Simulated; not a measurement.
Two members of one family (Same ligands, another metal), computed with an electronic-structure code in the gas phase; def2 core potentials for Mo, W, no spin–orbit coupling. The two geometries come from different levels. Names give formal oxidation states. The structures are stationary points that may keep the symmetry of their start. Remarks come from the PBE and PBE0 runs and from stability tests at other levels; not every state was tested.

First: W(CH)(OH)3 (singlet, charge 0, PBE0-D4/def2-SVP geometry).

```xyz
9

W    -0.304    0.184    0.108
C     1.124   -0.681   -0.401
H     2.019   -1.221   -0.721
O    -0.342    0.042    1.996
H     0.314   -0.422    2.527
O    -1.759   -0.693   -0.728
H    -1.681   -1.457   -1.308
O    -0.068    1.964   -0.495
H     0.698    2.284   -0.979
```

```csv
level,HOMO (eV),LUMO (eV),gap (eV)
PBE-D4/def2-TZVP,-5.73,-1.30,4.43
r2SCANh-D4/def2-TZVP,-6.44,-0.84,5.60
PBE0-D4/def2-SVP,-6.99,-0.33,6.66
PBE0-D4/def2-TZVPD,-7.01,-0.60,6.42
LC-ωPBE/def2-TZVP,-9.65,1.81,11.46
```

Metal–donor distances: 1 × C 1.75 Å, 3 × O 1.89 Å. Remarks: restricted SCF unstable in HF.

Second: Mo(CH)(OH)3 (singlet, charge 0, r2SCAN-D4/def2-SVP geometry).

```xyz
9

Mo    0.3214    0.0852    0.1602
C    -1.1820   -0.3135   -0.5886
H    -2.1373   -0.5654   -1.0634
O     1.6647   -0.5554   -0.9963
H     1.4726   -1.0086   -1.8280
O     0.3210   -0.7912    1.8289
H    -0.4133   -1.3385    2.1361
O     0.3397    1.9622    0.3245
H    -0.3867    2.5251    0.0265
```

Estimate the same table for the second.


```json
{"level": "PBE-D4/def2-TZVP", "HOMO (eV)": "-6.10", "LUMO (eV)": "-1.89", "gap (eV)": "4.21"}
{"level": "r2SCANh-D4/def2-TZVP", "HOMO (eV)": "-6.84", "LUMO (eV)": "-1.49", "gap (eV)": "5.34"}
{"level": "PBE0-D4/def2-SVP", "HOMO (eV)": "-7.35", "LUMO (eV)": "-0.90", "gap (eV)": "6.45"}
{"level": "PBE0-D4/def2-TZVPD", "HOMO (eV)": "-7.42", "LUMO (eV)": "-1.15", "gap (eV)": "6.27"}
{"level": "LC-ωPBE/def2-TZVP", "HOMO (eV)": "-10.13", "LUMO (eV)": "1.15", "gap (eV)": "11.28"}
```

Metal–donor distances: 1 × C 1.73 Å, 3 × O 1.88 Å. Remarks: restricted SCF unstable in HF.

Cost: 20 timed runs behind this (inputs of 9 atoms) needed 0.65 to 55 s of wall time each (median 2.6 s), on 4 threads of Arm Neoverse V2 or Intel Xeon 6975P-C. Among them: PBE0-D4/def2-SVP single point (2 runs), 0.65 to 1.1 s each; LC-wPBE/def2-TZVP single point (2 runs), 1.1 to 2.1 s each; r2SCANh-D4/def2-TZVP single point (2 runs), 1.6 to 3.6 s each; PBE0-D4/def2-SVP relaxation, 6 s; PBE0-D4/def2-TZVPD single point (4 runs), 1.6 to 55 s each; r2SCAN-D4/def2-SVP relaxation, 15 s. Each time covers all that its run computed. The hosts were shared, so the times are rough. The program was a development build.
